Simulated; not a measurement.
A set of 12 reactions (atomization), with CCSD(T)/CBS values in kJ/mol:

```tsv
reaction	ΔE
`[BH2][Al]([CH3])[NH2]` → Al• + B• + C• + 7 H• + N•	3713.6
`C#CC(N)C=C` → 5 C• + 7 H• + N•	5476.5
`[NH2][Cd][O][SiH3]` → Cd (atom) + 5 H• + N• + O• + Si•	2639.3
`BrB1C=C1` → B• + Br• + 2 C• + 2 H•	2468.2
`FC[SiH]([SiH3])S` → C• + F• + 7 H• + S• + 2 Si•	3860.2
`CCO[Si](C)(OCC)OCC` → 7 C• + 18 H• + 3 O• + Si•	11706.4
`C=CCCF` → 4 C• + F• + 7 H•	4860.5
`NB1N=C1O` → B• + C• + 3 H• + 2 N• + O•	3339.2
`N=C(O)S` → C• + 3 H• + N• + O• + S•	2580.6
`C#C[SiH](C#C)C#C` → 6 C• + 4 H• + Si•	5097.8
`FCCCOCF` → 4 C• + 2 F• + 8 H• + O•	5915.8
`[NH2][AlH][CH]1CC1` → Al• + 3 C• + 8 H• + N•	4859.8
```

Calculated with an electronic-structure code (gas phase, PBE0-D4/def2-TZVP geometries, no zero-point term in ΔE). CBS: MP2 limit from def2 TZ/QZ plus the TZ coupled-cluster correction, frozen cores. This one scheme is used for every species, atoms too. DFT in def2-TZVPP. B3LYP here is the variant with VWN-RPA as its local correlation; programs differ in this. Open shells (•) are unrestricted, without spin–orbit coupling. Spin–orbit coupling would lower the free atoms: a little for Al, B, C, F, O, S, Si; clearly for Br. Elements past krypton have def2 core potentials. For Br, Cd outer-core shells are correlated without core-valence functions, so the limit isn't a true one: a few kJ/mol of doubt a bond, and 10 to 20 or more in all where bonds break to atoms. Scalar relativity is left out up to krypton. One conformer a species, not always the lowest.

Give the mean, mean absolute and largest difference (level minus CCSD(T)/CBS, kJ/mol) for: PBE-D4, r2SCAN-D4, PBE0-D4, B3LYP-D4, ωB97M-V, PBE, r2SCAN, B3LYP, HF/def2-TZVPP, CCSD(T)/def2-TZVPP, HF/def2-QZVPP, HF/CBS(def2), MP2/CBS(def2), CCSD/CBS(def2). (Best estimate.)

The calculation gave: 
| level | mean | mean absolute | largest |
| --- | --- | --- | --- |
| PBE-D4 | 117.0 | 117.2 | 192.3 |
| r2SCAN-D4 | 14.9 | 17.5 | 47.3 |
| PBE0-D4 | 22.9 | 36.4 | 64.1 |
| B3LYP-D4 | 4.6 | 14.5 | 42.7 |
| ωB97M-V | 20.9 | 20.9 | 55.2 |
| PBE | 93.1 | 97.2 | 179.9 |
| r2SCAN | 8.6 | 12.7 | 44.6 |
| B3LYP | -33.5 | 37.3 | -116.8 |
| HF/def2-TZVPP | -1302.9 | 1302.9 | -2996.4 |
| CCSD(T)/def2-TZVPP | -124.4 | 124.4 | -273.1 |
| HF/def2-QZVPP | -1295.9 | 1295.9 | -2981.3 |
| HF/CBS(def2) | -1294.8 | 1294.8 | -2978.9 |
| MP2/CBS(def2) | 90.7 | 90.7 | 181.9 |
| CCSD/CBS(def2) | -75.1 | 75.1 | -147.1 |

The largest T1 diagnostic in the set is 0.018, for Al• (customary mark 0.045).

CCSD(T)/CBS is a level of theory with its own doubt, and the functionals carry their triple-zeta basis error, so these figures describe this set and don't rank the functionals.

Wall-clock times of runs on species here (6 to 29 atoms): PBE-D4/def2-TZVPP single point (12 runs), 1.8 to 9 s each on 2 to 5 threads, plus one NVIDIA H100 GPU for 2 of the runs; r2SCAN-D4/def2-TZVPP single point (12 runs), 3.1 to 11 s each on 2 to 5 threads, plus one NVIDIA H100 GPU for 2 of the runs; MP2/def2-QZVPP single point (12 runs), 4.5 to 49 s each on 2 to 5 threads, plus one NVIDIA H100 GPU for 2 of the runs; CCSD(T)/def2-TZVPP single point (12 runs), 8.5 s to 20 min each on 2 to 5 threads, plus one NVIDIA H100 GPU for 2 of the runs. They ran on various AMD EPYC, Arm Neoverse and Intel Xeon processors. The hosts and some GPUs were shared with other jobs. The program was a development build.
